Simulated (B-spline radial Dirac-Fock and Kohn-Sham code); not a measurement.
**Auger decay of the 3s hole in At⁷⁺**

System: astatine as At⁷⁺ in the configuration [Xe] 4f14 5d10.

Input of the calculation (task.json; shells as n, l, electrons):

```json
{"items": [{
  "Z": 85,
  "q": 7,
  "cfg": [[1, 0, 2], [2, 0, 2], [2, 1, 6], [3, 0, 2], [3, 1, 6], [3, 2, 10], [4, 0, 2], [4, 1, 6], [4, 2, 10], [4, 3, 14], [5, 0, 2], [5, 1, 6], [5, 2, 10]],
  "A": 210,
  "rrms": 5.5391,
  "do": ["binding", "quiet", "decay"],
  "holes": ["K", "L1", "L2", "L3", "M1", "M2", "M3", "M4", "M5", "N1", "N2", "N3", "N4", "N5", "N6", "N7"]
}]}
```

Command: `python xray_run.py task.json out`

Model: independent-particle rates on relativistic LDA orbitals of the hole state (multipoles up to L = 3, Coulomb Auger matrix elements, transition energies from Dirac-Fock). Program: a radial finite-basis atomic code. Kinetic energies are configuration averages from the vacuum level; the two-hole energies are estimated from single-hole states.

| transition | kinetic energy (eV) | width (meV) | share (%) |
| --- | --- | --- | --- |
| M1-M3N3 | 3.83 | 1100 | 6.1 |
| M1-M2O3 | 80.08 | 347 | 1.9 |
| M1-M4N1 | 224.4 | 508 | 2.8 |
| M1-M3N4 | 229.2 | 311 | 1.7 |
| M1-M3N5 | 257.7 | 580 | 3.2 |
| M1-M5N1 | 345.6 | 705 | 3.9 |
| M1-M3N6 | 555.6 | 3870 | 21.6 |
| M1-M3N7 | 563.0 | 4760 | 26.6 |
| M1-M5N5 | 891.4 | 354 | 2.0 |
| M1-M5N7 | 1197.1 | 338 | 1.9 |

Coster-Kronig rates are the weakest part of this model and often come out 1.5 to 2.5 times too large. Channels within a few eV of threshold rest on estimated energies and may be closed in reality. The listed channels hold 72 % of the non-radiative rate. Summed by principal shells, of 17.9 eV in all: MMN 79.7 %, MMO 12.5 %, MNN 6.3 %, MNO 1.4 %.
